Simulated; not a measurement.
Effect of the nuclear size on neutral francium, [Rn] 7s1. All-electron calculation, Dirac Kohn-Sham, exchange-only LDA, spin-unpolarised, spherical densities, finite nucleus; Fermi nuclear charge, rms radius 5.6951 fm. Program: a radial shooting solver on a logarithmic mesh with Libxc functionals. The rms radius is varied about that value; shifts are against it.

rms radius (fm)  total energy shift (eV)  density at nucleus (e/bohr^3)  1s1/2 shift (meV)  2s1/2 shift (meV)  5p1/2 shift (meV)  6s1/2 shift (meV)  6p1/2 shift (meV)  7s1/2 shift (meV)  7p1/2 (empty) shift (meV)
5.1028                             -43.4                      4.297e+06             -17100              -2730              0.146              -5.78              0.603             -0.244                      0.160
5.2566                             -32.4                      4.235e+06             -12700              -2030              0.108              -4.31              0.449             -0.182                      0.120
5.6951                                 0                      4.069e+06              0.000              0.000              0.000              0.000              0.000              0.000                      0.000
6.1336                              33.7                      3.922e+06              13200               2110             -0.106               4.48             -0.466              0.189                     -0.124
6.8626                              92.4                      3.708e+06              36300               5800             -0.278               12.3              -1.28              0.519                     -0.341

Slopes of the eigenvalues against <r^2> in GHz/fm^2, as finite differences over the two radii next to the reference (eigenvalue slopes, not the field-shift constants of lines): 1s1/2 629000, 2s1/2 100000, 5p1/2 -5.19, 6s1/2 213, 6p1/2 -22.2, 7s1/2 9.00, 7p1/2 (empty) -5.91.

Cost: 5 timed runs behind this took 0.25 s of wall time each, on one thread (processor not recorded).
